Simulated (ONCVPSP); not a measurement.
## How hard is this I (Z = 53) ONCV potential?

```
Element                 : iodine (I)
Generator               : ONCVPSP 4.0.1
Type                    : optimised norm-conserving Vanderbilt (ONCV)
Functional              : PBEsol
Relativity              : scalar-relativistic
Frozen core             : [Kr] 4d10
Valence charge          : 7
Reference configuration : 5s1.5 5p5.5
Partial waves           : 5s: rc 1.70 bohr, ncon 4, nbas 7, qcut 3.7 1/bohr, local; 5p: rc 1.95 bohr, ncon 4, nbas 7, qcut 4.3 1/bohr, 3 projectors, debl 3.3 Ha
Local potential         : the s channel
Core correction         : polynomial model core, fcfact 0.7
```

For each optimised wave give the share of its norm inside rc, the residual kinetic energy above qcut (Ha) and the cutoffs (Ha) for errors of 10, 1, 0.1 and 0.01 mHa per electron.

| wave | norm inside rc | residual KE | 10 mHa | 1 mHa | 0.1 mHa | 0.01 mHa |
| --- | --- | --- | --- | --- | --- | --- |
| 5s | 0.383 | 5.4e-03 | 6.1 | 14.4 | 32.3 | 38.8 |
| 5p | 0.317 | 5.2e-04 | 5.0 | 8.5 | 17.3 | 33.5 |
| p projector 2 | 0.121 | 9.9e-03 | 9.2 | 17.6 | 49.1 | 58.8 |
| p projector 3 | 0.120 | 1.7e-01 | 35.4 | 66.6 | 75.1 | 95.3 |

The occupied waves need 14 Ha and 32 Ha for 1 and 0.1 mHa. The cutoffs count occupied waves only; projector 3 of the p channel, the hardest unoccupied one, needs 67 Ha at the loose tolerance. Note: ghosts flagged at negative energy: p at -619.3 eV; GHOST(+) flags only above 600 eV. A true bound ghost makes a file unfit for plane-wave use.

Run time: the ONCVPSP run behind this took 3.3 s on one thread (processor not recorded).
